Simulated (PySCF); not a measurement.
## `InChI=1S/C7H12B/c1-7(2)5-6-8(3)4/h1-4H3/q+1`, charge +1

Geometry:
```json
{"atom": "C1", "x (Å)": "-2.711", "y (Å)": "-1.336", "z (Å)": "0.458"}
{"atom": "B2", "x (Å)": "-2.019", "y (Å)": "-0.127", "z (Å)": "-0.278"}
{"atom": "C3", "x (Å)": "-2.868", "y (Å)": "0.913", "z (Å)": "-1.097"}
{"atom": "C4", "x (Å)": "-0.542", "y (Å)": "0.008", "z (Å)": "-0.180"}
{"atom": "C5", "x (Å)": "0.685", "y (Å)": "0.080", "z (Å)": "-0.075"}
{"atom": "C6", "x (Å)": "2.038", "y (Å)": "0.154", "z (Å)": "0.028"}
{"atom": "C7", "x (Å)": "2.654", "y (Å)": "0.958", "z (Å)": "1.089"}
{"atom": "C8", "x (Å)": "2.883", "y (Å)": "-0.571", "z (Å)": "-0.926"}
{"atom": "H9", "x (Å)": "-2.065", "y (Å)": "-1.889", "z (Å)": "1.130"}
{"atom": "H10", "x (Å)": "-3.584", "y (Å)": "-0.991", "z (Å)": "1.009"}
{"atom": "H11", "x (Å)": "-3.085", "y (Å)": "-2.028", "z (Å)": "-0.297"}
{"atom": "H12", "x (Å)": "-2.428", "y (Å)": "1.122", "z (Å)": "-2.070"}
{"atom": "H13", "x (Å)": "-3.896", "y (Å)": "0.597", "z (Å)": "-1.238"}
{"atom": "H14", "x (Å)": "-2.881", "y (Å)": "1.862", "z (Å)": "-0.562"}
{"atom": "H15", "x (Å)": "3.648", "y (Å)": "0.594", "z (Å)": "1.340"}
{"atom": "H16", "x (Å)": "2.026", "y (Å)": "1.025", "z (Å)": "1.976"}
{"atom": "H17", "x (Å)": "2.774", "y (Å)": "1.981", "z (Å)": "0.716"}
{"atom": "H18", "x (Å)": "2.346", "y (Å)": "-0.873", "z (Å)": "-1.822"}
{"atom": "H19", "x (Å)": "3.250", "y (Å)": "-1.479", "z (Å)": "-0.435"}
{"atom": "H20", "x (Å)": "3.770", "y (Å)": "0.010", "z (Å)": "-1.179"}
```

Total charge +1.

Level of theory: PySCF 2.14.0, GIAO HF/pcSseg-1 magnetisability, rotational g tensor and spin-rotation constants, non-relativistic, gas phase. Geometry: GFN2-xTB.

For an ion the centre-of-mass motion in the field is neglected.

(1) Give the nuclear spin-rotation constants along the inertial axes (H = +C I·J) beside the isotropic shieldings.

(2) How do the rotational constants and the g tensor change when H9, H10, H11, H12, H13, H14, H15, H16, H17, H18, H19, H20 are replaced by deuterium?

## Answers

(1) Rotational constants 4.0598, 0.7778, 0.7654 GHz. A star marks the isotopologue with that one atom substituted, in its own axes.
```
atom  isotope  Caa (kHz)  Cbb (kHz)  Ccc (kHz)  mean (kHz)  σ (ppm)
  B2      11B      1.967      0.231      0.105       0.768     43.4
  H9       1H     -0.319     -0.040     -0.086      -0.148     30.8
 H10       1H     -0.158     -0.093     -0.059      -0.103     30.3
 H11       1H     -0.371     -0.079     -0.040      -0.163     30.6
 H12       1H     -0.445     -0.072     -0.032      -0.183     30.8
 H13       1H      0.082     -0.095     -0.098      -0.037     30.2
 H14       1H     -0.497     -0.045     -0.054      -0.198     31.0
 H15       1H      0.032     -0.084     -0.095      -0.049     28.4
 H16       1H     -0.371     -0.100     -0.005      -0.158     28.5
 H17       1H     -0.506      0.004     -0.092      -0.198     28.9
 H18       1H     -0.327     -0.102     -0.009      -0.146     28.5
 H19       1H     -0.454     -0.006     -0.091      -0.183     28.8
 H20       1H     -0.056     -0.072     -0.092      -0.073     28.4
  C1     13C*      0.614      0.089      0.068       0.257    181.4
  C4     13C*      2.493      0.284      0.421       1.066    -75.6
  C5     13C*      0.235      0.315      0.298       0.283     72.1
  C6     13C*      3.135      0.123      0.424       1.228    -68.3
  C7     13C*      0.740      0.105      0.102       0.316    158.5
```
For the geometry as given, no vibrational averaging.

(2) Constants 3.0583, 0.6465, 0.6355 GHz; g -0.0274, 0.0094, 0.0086, against -0.0364, 0.0113, 0.0103 before.

The PySCF run behind this (20 atoms in its input) took 14 s of wall time on one thread of Arm Neoverse V2, with a peak memory of 0.94 GiB. The host was shared with other jobs.
